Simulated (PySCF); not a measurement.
Intended: C2H4Cl (SMILES C[CH]Cl), doublet, at a GFN2-xTB geometry, CCSD/3-21G (PySCF).

Input for PySCF:
```python
from pyscf import gto, scf, cc

mol = gto.Mole()
mol.atom = '''
C     0.04677316    0.70471225   -0.20454313
C     1,51515190    0.66822849   -0.06284299
Cl   -0.86044375   -0.68577280    0.14716918
H    -0.45045613    1.44149208   -0.80844228
H     1.90236896    1.68339302    0.00115825
H     1.80467594    0.11434297    0.82910532
H     1.99940461    0.18126514   -0.91938050
'''
mol.basis = '3-21g'
mol.spin = 1
mol.verbose = 3
mol.build()

mf = scf.UHF(mol)
mf.kernel()

mycc = cc.CCSD(mf)
mycc.kernel()
print('E(CCSD) = %.10f' % mycc.e_tot)
```

What the program printed (banner, timings and long lists left out):

```
converged SCF energy = -534.356956651009  <S^2> = 3.3979661  2S+1 = 3.8199299
E(UCCSD) = -534.5375985841545  E_corr = -0.1806419331452525
E(CCSD) = -534.5375985842
```

Why isn't this the intended calculation, and what should change?

A coordinate of atom 2 has a decimal comma. The run ends without an error, but with the wrong result: -534.53760 Eh against -535.11976 Eh for the correct input (365.3 kcal/mol). Signs: nuclear repulsion 52.96 Eh in place of 95.69 Eh; <S^2> 3.40 in place of 0.76. Mend: use a decimal point.
```diff
-C     1,51515190    0.66822849   -0.06284299
+    C     1.51515190    0.66822849   -0.06284299
```
